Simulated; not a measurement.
All-electron atom: neutral moscovium in [Rn] 5f14 6d9 7s2 7p4 (a chosen configuration; the ground configuration is not known). Calculated with a radial shooting solver on a logarithmic mesh with Libxc functionals: Dirac Kohn-Sham, BLYP, spin-unpolarised, spherical densities, finite nucleus; open shells are shared between the two j in proportion to 2j + 1; Fermi nuclear charge, rms radius 6.1 fm (estimated from 0.836 A^(1/3) + 0.57 fm).

Normalised radial functions P(r) = r R(r) (large component), r in bohr:

```
   r/bohr * 5f7/2, o 6p3/2, + 7p1/2 (the largest magnitude, 1.37, reaches the edge; | marks zero, & curves that meet)
 0.001873                             &+
 0.002579                             &+
 0.003552                             *&
 0.004931                             *&
 0.006791                             * &
 0.009352                             * +o
  0.01298                             * + o
  0.01788                             * +  o
  0.02462                             *+   o
  0.03418                             +*  o
  0.04707                           + o *
  0.06481                        o +  |   *
  0.08998                       o    +|        *
   0.1239                            o| +           *
   0.1706                             |   +  o        *
   0.2369                             +      o *
   0.3262                       &+    |
   0.4528      *          o         + |
   0.6236  *                          |o    +
   0.8588          *                  |     +            o
    1.192                    *     +  |                    o
    1.642                +          * |          o
    2.261               +             *  o
    3.139                   +         &
    4.322                         +   &
    5.952                            +&
    8.263                             &
    11.38                             &
```

5f7/2: eigenvalue -110.52 eV, 1 radial node at r = 0.291 bohr, <r> = 0.665 bohr, 90 % of the charge inside 0.995 bohr. 6p3/2: eigenvalue -77.767 eV, 4 radial nodes at r = 0.0469, 0.130, 0.288, 0.612 bohr, <r> = 1.13 bohr, 90 % of the charge inside 1.60 bohr. 7p1/2: eigenvalue -9.902 eV, 5 radial nodes at r = 0.0334, 0.103, 0.236, 0.492, 1.08 bohr, <r> = 2.41 bohr, 90 % of the charge inside 3.55 bohr.

Run time: the calculation behind this took 0.2 s (wall time) on one thread (processor not recorded).
